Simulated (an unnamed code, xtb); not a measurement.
# Ranking isomers of CH6OSi2

7 gas-phase structures of CH6OSi2, found in a search over its isomers (lower ones may exist). Each was relaxed with GFN2-xTB; where two conformers were screened, the lower at r2SCAN-D4/def2-SVP is listed:

A. `C1[SiH2]O[SiH2]1`, a singlet
B. `C[Si]O[SiH3]`, a singlet
C. `C[SiH2]O[SiH]`, a singlet
D. `C[Si](=O)[SiH3]`, a singlet
E. `C[SiH2][SiH]=O`, a singlet
F. `C=[SiH]O[SiH3]`, a singlet
G. `O=[SiH]C[SiH3]`, a singlet

Task: Which do you expect lowest at r2SCAN-D4/def2-SVP, and how would the others follow?

Result: Calculated order at r2SCAN-D4/def2-SVP: A (0.0), B (22.4), C (23.3), F (33.7), G (38.6), D (39.2), E (43.1) kcal/mol. Less than 1 kcal/mol parts B and C; G and D, so the order within those pairs means little.

Energies above the lowest of each column, in kcal/mol; the last columns are at BLYP-D3(BJ)/def2-SVP geometries and were run for some of them only (a dash: not run or not comparable):

```json
{"structure": "A", "GFN2-xTB": "0.0", "HF/STO-3G": "0.0", "r2SCAN-D4/def2-SVP": "0.0", "BLYP-D3(BJ)/def2-SVP": "0.0", "CCSD(T)/def2-SVP + ΔMP2/def2-TZVPP": "0.0"}
{"structure": "B", "GFN2-xTB": "3.1", "HF/STO-3G": "19.4", "r2SCAN-D4/def2-SVP": "22.4", "BLYP-D3(BJ)/def2-SVP": "14.6", "CCSD(T)/def2-SVP + ΔMP2/def2-TZVPP": "21.6"}
{"structure": "C", "GFN2-xTB": "8.1", "HF/STO-3G": "21.5", "r2SCAN-D4/def2-SVP": "23.3", "BLYP-D3(BJ)/def2-SVP": "–", "CCSD(T)/def2-SVP + ΔMP2/def2-TZVPP": "–"}
{"structure": "F", "GFN2-xTB": "10.0", "HF/STO-3G": "74.1", "r2SCAN-D4/def2-SVP": "33.7", "BLYP-D3(BJ)/def2-SVP": "–", "CCSD(T)/def2-SVP + ΔMP2/def2-TZVPP": "–"}
{"structure": "G", "GFN2-xTB": "7.9", "HF/STO-3G": "62.1", "r2SCAN-D4/def2-SVP": "38.6", "BLYP-D3(BJ)/def2-SVP": "–", "CCSD(T)/def2-SVP + ΔMP2/def2-TZVPP": "–"}
{"structure": "D", "GFN2-xTB": "12.7", "HF/STO-3G": "54.7", "r2SCAN-D4/def2-SVP": "39.2", "BLYP-D3(BJ)/def2-SVP": "–", "CCSD(T)/def2-SVP + ΔMP2/def2-TZVPP": "–"}
{"structure": "E", "GFN2-xTB": "11.3", "HF/STO-3G": "57.2", "r2SCAN-D4/def2-SVP": "43.1", "BLYP-D3(BJ)/def2-SVP": "–", "CCSD(T)/def2-SVP + ΔMP2/def2-TZVPP": "–"}
```

Every level run on A puts it lowest or level with the lowest. Some further structures that were screened fall inside this span and aren't listed. Flexible structures stand in one conformer each, not always the lowest. Frequencies (BLYP-D3(BJ)/def2-SVP) were run for A, B alone. The ΔMP2 step shifts differences by up to 3.8 kcal/mol, which makes them less sure. ΔMP2 is the change of the MP2 energy from the smaller to the larger basis.

Over these structures GFN2-xTB departs from r2SCAN-D4/def2-SVP by 8.2 kcal/mol on average once a common shift is removed. The r2SCAN-D4/def2-SVP energy: about 1.4 s on a shared host (unnamed code).

Hardware used for the timed runs behind this: 2 threads of Intel Xeon Platinum 8259CL (Skylake/Cascade Lake). The machines were shared with other jobs. The unnamed code was a development build.
